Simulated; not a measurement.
```yaml
crystal:
  periodic: [false, false, false]
  atoms:
    - {symbol: C, position_ang: [-1.563840, -0.573626, -0.009815]}
    - {symbol: C, position_ang: [-0.329030, -0.429640, -0.897200]}
    - {symbol: B, position_ang: [0.849430, 0.344582, -0.262303]}
    - {symbol: C, position_ang: [1.495424, 0.771004, 1.046494]}
    - {symbol: Te, position_ang: [2.615607, 1.402540, -0.769510]}
    - {symbol: H, position_ang: [-2.007294, 0.400077, 0.210302]}
    - {symbol: H, position_ang: [-1.313046, -1.041435, 0.944654]}
    - {symbol: H, position_ang: [-2.331226, -1.184045, -0.491480]}
    - {symbol: H, position_ang: [-0.585476, -0.000533, -1.870334]}
    - {symbol: H, position_ang: [0.080388, -1.423848, -1.134405]}
    - {symbol: H, position_ang: [1.110989, 1.614147, 1.613560]}
    - {symbol: H, position_ang: [2.055172, 0.065378, 1.654136]}
basis:
  gaussian: {orbitals: def2-SVPD, nuclear_model: gaussian}
hamiltonian: {xc: {name: BLYP}}
```

```sh
$ dft run in.yaml --threads 4 --pin off --events-out ev --progress --plain --max-ram 10444MiB
```

Shortened log:

```
Functional definition: BLYP
1494 factors; their error is unknown
mean field evaluation 1: about -11161.9133 eV, gradient 9.7e1 eV
mean field evaluation 2: about -10883.8171 eV, gradient 2.6e2 eV
mean field evaluation 4: about -11183.7670 eV, gradient 3.7e1 eV
mean field evaluation 8: about -11188.0392 eV, gradient 2.6e-1 eV
mean field evaluation 16: about -11187.9845 eV, gradient 3.3e-4 eV
mean field -11187.98453077 eV, -411.1508480175 hartree, gradient 5.0e-5 eV, S^2 0.000000; 0 other end points of the search recorded, 0 dependent functions left out
reference -11187.98495244 eV, -411.1508635135 hartree; 27, 27 occupied and 144, 144 virtual orbitals, 1494 factors
Total energy: -11187.98495244 eV, -411.1508635135 hartree
```

Run time 1.9 s (4 threads of an Arm Neoverse V2 on a shared host); peak host memory 0.45 GiB.
